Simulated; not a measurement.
Geometry optimisation, RKS PBE/def2-SVP.

The input (input.yaml):

```yaml
crystal:
  periodic: [false, false, false]
  atoms:
    - { symbol: B, position_ang: [0.025905, -0.400836, 0.203082] }
    - { symbol: "N", position_ang: [-0.140902, -0.620947, 1.669106] }
    - { symbol: H, position_ang: [-0.965939, -1.053776, 2.089849] }
    - { symbol: H, position_ang: [0.676147, -0.647843, 2.279266] }
    - { symbol: H, position_ang: [1.124517, -0.099146, -0.216321] }
    - { symbol: O, position_ang: [-0.973209, -0.640526, -0.705166] }
    - { symbol: H, position_ang: [-1.813842, -0.90688, -0.293742] }
    - { symbol: "N", position_ang: [-0.297932, 2.273045, 0.78375] }
    - { symbol: H, position_ang: [-1.044785, 2.970484, 0.677644] }
    - { symbol: C, position_ang: [0.946101, 2.904147, 1.19877] }
    - { symbol: H, position_ang: [1.733239, 2.128383, 1.309805] }
    - { symbol: H, position_ang: [1.298851, 3.602417, 0.411338] }
    - { symbol: H, position_ang: [0.913004, 3.479719, 2.158832] }
    - { symbol: H, position_ang: [-0.607256, 1.585658, 1.503987] }
basis:
  gaussian: { orbitals: def2-SVP }
hamiltonian:
  xc: pbe
relax:
  f_tol: 0.03
  max_steps: 50
```

Command:

```bash
$ dft run input.yaml --threads 4 --pin off --max-ram 5120MiB --backend cpu --events-out ev --progress --plain --runs-dir out
```

**Question.** Where does it end, and by what steps?

**Answer.** The run converged. The force dipped under the threshold on the way, but the program's further checks kept it going. After 14 steps the energy has fallen by 0.127 eV; H11 moved furthest, 0.69 Å.

```csv
step,energy less start (eV),largest force component (eV/Å),accepted
0,0.0000,1.691,yes
1,-0.0768,1.013,yes
2,-0.0996,0.437,yes
3,-0.1132,0.127,yes
4,-0.1101,0.354,no
5,-0.1159,0.027,yes
6,-0.1196,0.159,yes
7,-0.1206,0.175,yes
8,-0.1237,0.067,yes
9,-0.1237,0.077,no
10,-0.1249,0.029,yes
11,-0.1255,0.030,yes
12,-0.1259,0.043,yes
13,-0.1262,0.032,yes
14,-0.1265,0.017,yes
```

```xyz
14
Properties=species:S:1:pos:R:3
B 0.037 -0.799 0.238
N -0.324 -0.741 1.614
H -1.262 -0.914 1.980
H 0.386 -0.670 2.341
H 1.207 -0.652 -0.065
O -0.844 -1.024 -0.788
H -1.768 -1.117 -0.497
N -0.276 2.514 0.887
H -1.058 3.073 1.250
C 0.992 3.182 1.151
H 1.828 2.552 0.779
H 1.047 4.136 0.584
H 1.221 3.427 2.221
H -0.314 1.607 1.374
```

Whether the end is a true minimum wasn't checked by a vibrational analysis.

Time of the run: 20 s on 4 threads of Arm Neoverse V1, on a shared host, peak memory 0.15 GiB.
